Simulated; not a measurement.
All-electron atom: Ge III in [Ar] 3d10 4s2.

All-electron calculation, scalar-relativistic Kohn-Sham, PBE, spin-polarised, spherical densities, point nucleus. Program: a radial shooting solver on a logarithmic mesh with Libxc functionals.

Energy parts (eV):
| part | energy |
|---|---|
| total | -57089.277 |
| kinetic | 58124.921 |
| electron-nucleus | -136999.823 |
| Hartree | 23935.791 |
| exchange-correlation | -2150.166 |

Orbitals (lengths in bohr, moments of r in powers of bohr; r(90%) holds 90 % of the orbital's charge):
orbital,occ.,eigenvalue (eV),r(90%),<r^2>,<1/r>,<r^4>
1s,2,-10981.42,0.0840,0.002973,32.38,0.00002275
2s,2,-1391.790,0.325,0.05203,7.107,0.004692
2p,6,-1218.737,0.300,0.04135,6.967,0.003441
3s,2,-188.4432,0.933,0.4494,2.283,0.3260
3p,6,-135.5726,0.995,0.4926,2.130,0.4218
3d,10,-49.1945,1.24,0.6832,1.786,1.125
4s,2,-29.2498,2.87,4.290,0.6743,28.81
4p,0,-19.8063,3.50,6.235,0.5535,62.49

The highest occupied level is 4s at -29.250 eV. For comparison, the ionisation energy in NIST's Atomic Spectra Database is 34.058 eV (measured). In exact Kohn-Sham theory the highest level is minus the ionisation energy, but local and semilocal functionals leave it too shallow, through self-interaction and a potential that decays too fast; potentials with the right tail come closer. The density falls to 0.001 e/bohr^3 at r = 3.41 bohr.

Cost: the calculation behind this took 0.19 s of wall time on one thread (processor not recorded).
